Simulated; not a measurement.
Values are calculated unless marked as measured or tabulated.
The americium ion Am9+ is in [Hg] 5f(5/2: 1, 7/2: 0) 6p(1/2: 2, 3/2: 3). Level of theory: Dirac Kohn-Sham, PBE, spin-unpolarised, spherical densities, finite nucleus; Fermi nuclear charge, rms radius of each element as measured or else 0.836 A^(1/3) + 0.57 fm (a radial shooting solver on a logarithmic mesh with Libxc functionals). Sub-shells are occupied by j as written (lower j first in brackets). One electron is removed from 5f5/2, 6p3/2, 6s1/2, 6p1/2 in turn, with full relaxation. Which removal costs least, and what does each cost?

Answer. 6p3/2 141.33 eV; 5f5/2 143.96 eV; 6p1/2 158.84 eV; 6s1/2 182.77 eV. The 6p3/2 electron leaves first.

Time and hardware: 5 timed runs behind this took 0.22 to 0.24 s of wall time each (median 0.24 s), on one thread (processor not recorded).
